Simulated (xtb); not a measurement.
Intended: HfI$_{4}$, singlet, at a GFN2-xTB geometry (such geometries of metal compounds can be far from the true shape), GFN2-xTB with ALPB(water) (xtb).

Input for xtb:
```
$ xtb mol.xyz --gfn 2 --chrg 0 --uhf 0 --alpb methaanol --json

# file mol.xyz
5

Hf    -0.00000000     0.00000000    -0.00000000
I      2.15787916    -0.67548443    -1.60777706
I      0.88007107     0.43252268     2.59539358
I     -1.18880847     2.31130827    -0.97069936
I     -1.84914175    -2.06834653    -0.01691715
```

The log (banner, timings and long lists left out):

```
   ID    Z sym.   atoms
    1   72 Hf     1
    2   53 I      2-5

           -------------------------------------------------
          |                Calculation Setup                |
           -------------------------------------------------

########################################################################
[ERROR] Program stopped due to fatal error
-2- Could not setup defaults
-1- solv_model_loadInternalParam: solvent: 'methaanol' is not parametrized
########################################################################
```

**Question.** Why isn't this the intended calculation, and what should change?

**Answer.** The solvent name is misspelt. The program stops before any SCF cycle: `-1- solv_model_loadInternalParam: solvent: 'methaanol' is not parametrized`. Mend: a solvent from the ALPB list, here the intended water.
```diff
-$ xtb mol.xyz --gfn 2 --chrg 0 --uhf 0 --alpb methaanol --json
+$ xtb mol.xyz --gfn 2 --chrg 0 --uhf 0 --alpb water --json
```
The mended run converges to -17.03802 Eh.
